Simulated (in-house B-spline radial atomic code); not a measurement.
Fl⁷⁺. Computed with a B-spline radial atomic code. Model: all-electron spherical atom, spin shells full or empty, radial basis limit, no spin-orbit coupling, Breit or QED, empty-state partial waves extrapolated as (l+1/2)^-4, RPA, G0W0 and static COHSEX of the highest shell as one setting changes (uncorrelated shells keep exact exchange).

Configuration taken from the isoelectronic series.

Empty levels are discrete states of a finite basis, so the steps are uneven.

Without the two-electron picture change, core correlation of heavy ions comes too large.

Given: element Fl; charge 7; filled core Rn; hamiltonian one-electron scalar X2C; mean-field start Hartree-Fock; highest l of empty states 9; nuclear rms radius 6.1036 fm; lowest nl shells left uncorrelated 0; highest mean-field shell 7s down; box radius 8.41 bohr.

Shell: 5f 7 7, 6d 5 0, 7s 1 1 (electrons up and down).

```csv
highest empty level kept (hartree),RPA correlation energy (hartree),G0W0 level (eV),G0W0 minus most complete (meV),COHSEX level (eV),linearised minus solved G0W0 (meV)
21.33,-2.4577,-96.259,256.5,-98.772,100.9
42.67,-3.3223,-96.365,149.7,-99.035,107.7
74.67,-4.1149,-96.426,89.1,-99.179,111.6
128,-5.1307,-96.463,52.3,-99.264,114.1
213.33,-6.0068,-96.48,34.7,-99.312,115.2
384,-6.8953,-96.496,19.2,-99.353,116.2
640,?,?,?,?,?
1280,?,?,?,?,?
2560,-9.0363,-96.512,3.3,-99.402,117.3
5333.3,-9.5011,-96.513,1.9,-99.407,117.4
12800,-9.7972,-96.514,0.9,-99.41,117.5
42667,-10.085,-96.515,0,-99.413,117.5
```

Question: What follows for highest empty level kept = 1280?

Answer: RPA correlation energy -8.464 hartree; G0W0 level -96.509 eV; G0W0 minus most complete 6 meV; COHSEX level -99.393 eV; linearised minus solved G0W0 117.1 meV.

Question: What follows for highest empty level kept = 640?

Answer: RPA correlation energy -7.7605 hartree; G0W0 level -96.504 eV; G0W0 minus most complete 10.7 meV; COHSEX level -99.378 eV; linearised minus solved G0W0 116.8 meV.

Time and hardware: 12 timed runs behind this took 3.7 to 7.5 s of wall time each (median 5.9 s), on one thread of Arm Neoverse V1. The hosts were shared, so the times are rough.
